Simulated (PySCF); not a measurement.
Members of one family of related compounds. Method used: PySCF, TDDFT B3LYP/def2-SVPD, vertical, gas phase, core orbitals frozen in the response. Geometries: PBE0-D3(BJ)/def2-SVP; one conformer of each isolated species. Triplets are in the Tamm–Dancoff approximation. Atoms past krypton carry core potentials; spin–orbit coupling is left out.

Question: Rank by computed lowest singlet excitation energy, highest first.
A. SiHMe2F, `[H][Si](C)(C)F`
B. SiHMe2(vinyl), `[H][Si](C)(C)C=C`
C. SiHMe2(OAc), `[H][Si](C)(C)OC(C)=O`
D. SiHMe2(NMe2), `[H][Si](C)(C)N(C)C`
E. SiHMe2I, `[H][Si](C)(C)I`
F. SiHMe2Br, `[H][Si](C)(C)Br`
G. SiHMe2(NCO), `[H][Si](C)(C)N=C=O`

Answer: A (8.08 eV), G (7.14 eV), F (6.79 eV), B (6.48 eV), C (5.73 eV), E (5.59 eV), D (5.27 eV).

```json
{"SMILES": "[H][Si](C)(C)F", "S1 (eV)": "8.08", "f (S1)": "0.067", "LUMO (eV)": "0.30", "first f ≥ 0.01 (nm)": "153", "T1 (eV)": "7.88", "S1 mainly": "H→L (99%)"}
{"SMILES": "[H][Si](C)(C)N=C=O", "S1 (eV)": "7.14", "f (S1)": "0.010", "LUMO (eV)": "0.04", "first f ≥ 0.01 (nm)": "170", "T1 (eV)": "6.56", "S1 mainly": "H→L (69%)"}
{"SMILES": "[H][Si](C)(C)Br", "S1 (eV)": "6.79", "f (S1)": "0.019", "LUMO (eV)": "0.04", "first f ≥ 0.01 (nm)": "182", "T1 (eV)": "6.41", "S1 mainly": "H→L (75%)"}
{"SMILES": "[H][Si](C)(C)C=C", "S1 (eV)": "6.48", "f (S1)": "0.005", "LUMO (eV)": "-0.49", "first f ≥ 0.01 (nm)": "182", "T1 (eV)": "4.29", "S1 mainly": "H-1→L (96%)"}
{"SMILES": "[H][Si](C)(C)OC(C)=O", "S1 (eV)": "5.73", "f (S1)": "0.001", "LUMO (eV)": "-0.19", "first f ≥ 0.01 (nm)": "173", "T1 (eV)": "5.23", "S1 mainly": "H→L (95%)"}
{"SMILES": "[H][Si](C)(C)I", "S1 (eV)": "5.59", "f (S1)": "0.010", "LUMO (eV)": "-0.50", "first f ≥ 0.01 (nm)": "222", "T1 (eV)": "5.20", "S1 mainly": "H-1/H→L (99%)"}
{"SMILES": "[H][Si](C)(C)N(C)C", "S1 (eV)": "5.27", "f (S1)": "0.006", "LUMO (eV)": "0.29", "first f ≥ 0.01 (nm)": "203", "T1 (eV)": "5.20", "S1 mainly": "H→L (97%)"}
```

H and L stand for HOMO and LUMO. A slash joins orbitals within 0.01 eV of each other, whose weights are summed (≥ marks a lower bound).

- `[H][Si](C)(C)F`: Löwdin shares by element: HOMO carbon 52%, silicon 20%, fluorine 9% (atoms not listed hold the other 18%); LUMO carbon 32%, silicon 24%, hydrogen 8% or more (atoms not listed hold the other 36%).
- `[H][Si](C)(C)N=C=O`: Löwdin shares by element: HOMO (one of a set within 0.03 eV) nitrogen 32%, oxygen 23%, carbon 22% or more (atoms not listed hold the other 24%); LUMO carbon 40%, silicon 21% (atoms not listed hold the other 39%).
- `[H][Si](C)(C)Br`: Löwdin shares by element: HOMO (one of a set within 0.03 eV) bromine 77%, carbon 12%, silicon 8%; LUMO bromine 40%, silicon 27%, hydrogen 10% or more, carbon 7% or more (atoms not listed hold the other 16%).
- `[H][Si](C)(C)C=C`: Löwdin shares by element: HOMO carbon 74% or more, silicon 6% (atoms not listed hold the other 19%); LUMO carbon 70% or more, silicon 6%, hydrogen 5% or more (atoms not listed hold the other 18%).
- `[H][Si](C)(C)OC(C)=O`: Löwdin shares by element: HOMO oxygen 78%, carbon 16% or more; LUMO carbon 43% or more, oxygen 38% (atoms not listed hold the other 19%).
- `[H][Si](C)(C)I`: Löwdin shares by element: HOMO (one of a set within 0.03 eV) iodine 85%, silicon 9%; LUMO iodine 50%, silicon 26%, hydrogen 7% or more, carbon 6% or more.
- `[H][Si](C)(C)N(C)C`: Löwdin shares by element: HOMO nitrogen 54%, carbon 17% or more, silicon 6% (atoms not listed hold the other 23%); LUMO carbon 30% or more, silicon 14% (atoms not listed hold the other 56%).

Timing: 7 timed runs behind this (TDDFT B3LYP/def2-SVPD; inputs of 11 to 19 atoms) took 30 s to 7 min of wall time each (median 69 s), on one thread of AMD EPYC or Arm Neoverse V2 (where recorded). Some hosts were shared, so the times are rough.
